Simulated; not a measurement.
Intended: Cl3Ge (SMILES [Cl][Ge]([Cl])[Cl]), doublet, at a GFN2-xTB geometry, SVWN5/3-21G.

Input for the program:
Input:
```yaml
crystal:
  periodic: [false, false, false]
  atoms:
    - {symbol: Cl, position_ang: [-1.47561963, -1.37868741, -0.28744895]}
    - {symbol: Ge, position_ang: [0.00218824, 0.01532854, 0.53081660]}
    - {symbol: Cl, position_ang: [-0.45053478, 1.95127180, -0.38783493]}
    - {symbol: Cl, position_ang: [1.92203537, -0.60143812, -0.32390030]}
basis:
  gaussian:
    orbitals: 3-21G.json
hamiltonian:
  xc: {name: SVWN5}
magnetization: {spin_polarized: true, initial_magnetization: 3}
```
The basis file holds 3-21G in the JSON format of the Basis Set Exchange.

The log (banner, timings and long lists left out):

```
Functional definition: SVWN5
612 factors; integrals over basis functions are off by at most 3.3e-4 eV
mean field evaluation 1: about -93421.8680 eV, gradient 6.9e0 eV
mean field evaluation 2: about -93419.9474 eV, gradient 1.3e1 eV
mean field evaluation 4: about -93422.0396 eV, gradient 3.3e0 eV
mean field evaluation 8: about -93421.4856 eV, gradient 7.5e0 eV
mean field evaluation 16: about -93422.1676 eV, gradient 1.8e-1 eV
mean field evaluation 32: about -93422.1683 eV, gradient 2.8e-6 eV
mean field evaluation 64: about -93421.3074 eV, gradient 3.7e0 eV
mean field evaluation 96: about -93422.0852 eV, gradient 1.6e-5 eV
mean field evaluation 128: about -93420.5678 eV, gradient 8.7e0 eV
mean field evaluation 160: about -93422.1434 eV, gradient 7.1e-1 eV
mean field evaluation 192: about -93422.0659 eV, gradient 2.4e0 eV
mean field evaluation 224: about -93422.0155 eV, gradient 2.1e0 eV
mean field -93422.16834730 eV, -3433.2013629431 hartree, gradient 4.1e-6 eV, S^2 3.750721; 11 other end points of the search recorded, 0 dependent functions left out
reference -93422.16837495 eV, -3433.2013639591 hartree; 43, 40 occupied and 19, 22 virtual orbitals, 612 factors
Total energy: -93422.16837495 eV, -3433.2013639591 hartree
```

### Question
Why isn't this the intended calculation, and what should change?

### Answer
3 unpaired electrons were typed, another state of the same parity. The run ends without an error, but with the wrong result: -3433.20136 Eh against -3433.43375 Eh for the correct input (145.8 kcal/mol). Signs: <S^2> 3.75 in place of 0.75. Mend: 1.
```diff
   xc: {name: SVWN5}
-magnetization: {spin_polarized: true, initial_magnetization: 3}
+magnetization: {spin_polarized: true, initial_magnetization: 1}
```
